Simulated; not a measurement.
Results of a calculation; reference values are marked as such.
Species: the hassium ion Hs3+. Configuration: [Rn] 5f14 6d5 (not the ground configuration).

Code: a radial shooting solver on a logarithmic mesh with Libxc functionals. Model: scalar-relativistic Kohn-Sham, r2SCAN, spin-polarised, spherical densities, finite nucleus; open shells are filled with parallel spins first (spin-orbit coupling, left out, can overturn this in heavy ions); meta-GGA in the generalised Kohn-Sham scheme; Fermi nuclear charge, rms radius 5.97 fm (estimated from 0.836 A^(1/3) + 0.57 fm).

Energy parts (Ry):
total: -85057.2535
kinetic: 109252.0486
electron-nucleus: -223485.4212
Hartree: 30446.9237
exchange-correlation: -1270.8046

Orbitals (lengths in bohr, moments of r in powers of bohr):
| orbital | occ. | eigenvalue (Ry) | <1/r> | <r> | <r^4> | <r^2> |
|---|---|---|---|---|---|---|
| 1s up | 1 | -12813.07 | 170.6 | 0.01051 | 7.846e-08 | 0.0001598 |
| 1s down | 1 | -12813.08 | 170.6 | 0.01051 | 7.846e-08 | 0.0001598 |
| 2s up | 1 | -2566.965 | 40.33 | 0.04407 | 9.792e-06 | 0.002333 |
| 2s down | 1 | -2566.947 | 40.33 | 0.04407 | 9.792e-06 | 0.002333 |
| 2p up | 3 | -1978.051 | 29.85 | 0.04358 | 0.00001108 | 0.002341 |
| 2p down | 3 | -1978.036 | 29.85 | 0.04358 | 0.00001108 | 0.002341 |
| 3s up | 1 | -683.4814 | 14.51 | 0.1146 | 0.0003462 | 0.01509 |
| 3s down | 1 | -683.4798 | 14.51 | 0.1146 | 0.0003462 | 0.01509 |
| 3p up | 3 | -525.0738 | 11.66 | 0.1231 | 0.0004874 | 0.01763 |
| 3p down | 3 | -525.0718 | 11.66 | 0.1231 | 0.0004874 | 0.01763 |
| 3d up | 5 | -420.9603 | 10.55 | 0.1133 | 0.0003899 | 0.01499 |
| 3d down | 5 | -420.9510 | 10.55 | 0.1133 | 0.0003900 | 0.01499 |
| 4s up | 1 | -193.0009 | 6.351 | 0.2448 | 0.006514 | 0.06765 |
| 4s down | 1 | -192.9908 | 6.350 | 0.2448 | 0.006515 | 0.06765 |
| 4p up | 3 | -141.5523 | 5.277 | 0.2716 | 0.01015 | 0.08376 |
| 4p down | 3 | -141.5458 | 5.277 | 0.2716 | 0.01014 | 0.08376 |
| 4d up | 5 | -101.7109 | 4.731 | 0.2806 | 0.01239 | 0.09045 |
| 4d down | 5 | -101.7012 | 4.731 | 0.2806 | 0.01239 | 0.09044 |
| 4f up | 7 | -63.64263 | 4.375 | 0.2680 | 0.01166 | 0.08291 |
| 4f down | 7 | -63.63222 | 4.375 | 0.2679 | 0.01165 | 0.08290 |
| 5s up | 1 | -49.54473 | 2.971 | 0.4891 | 0.09914 | 0.2673 |
| 5s down | 1 | -49.51106 | 2.971 | 0.4892 | 0.09926 | 0.2674 |
| 5p up | 3 | -32.75610 | 2.470 | 0.5608 | 0.1754 | 0.3527 |
| 5p down | 3 | -32.72982 | 2.468 | 0.5610 | 0.1757 | 0.3530 |
| 5d up | 5 | -18.50531 | 2.102 | 0.6371 | 0.3130 | 0.4600 |
| 5d down | 5 | -18.48475 | 2.101 | 0.6370 | 0.3118 | 0.4597 |
| 5f up | 7 | -5.39538 | 1.626 | 0.8032 | 1.028 | 0.7595 |
| 5f down | 7 | -5.34418 | 1.637 | 0.7951 | 0.9572 | 0.7409 |
| 6s up | 1 | -10.02194 | 1.310 | 1.033 | 2.014 | 1.191 |
| 6s down | 1 | -9.91854 | 1.326 | 1.022 | 1.913 | 1.165 |
| 6p up | 3 | -5.80388 | 1.005 | 1.295 | 5.135 | 1.877 |
| 6p down | 3 | -5.56077 | 1.029 | 1.270 | 4.737 | 1.806 |
| 6d up | 5 | -2.52068 | 0.6996 | 1.810 | 21.51 | 3.715 |
| 6d down | 0 | -2.14957 | 0.7077 | 1.811 | 22.97 | 3.757 |
| 7s up | 0 | -2.46445 | 0.5451 | 2.355 | 53.71 | 6.165 |
| 7s down | 0 | -2.09467 | 0.5189 | 2.455 | 65.46 | 6.726 |
| 7p up | 0 | -1.55772 | 0.4095 | 3.093 | 161.8 | 10.66 |

The highest occupied level is 6d up at -34.296 eV. The electron density at the nucleus is 2.819e+07 e/bohr^3 (large components only).

Time and hardware: the calculation behind this needed 0.31 s on one thread (processor not recorded).
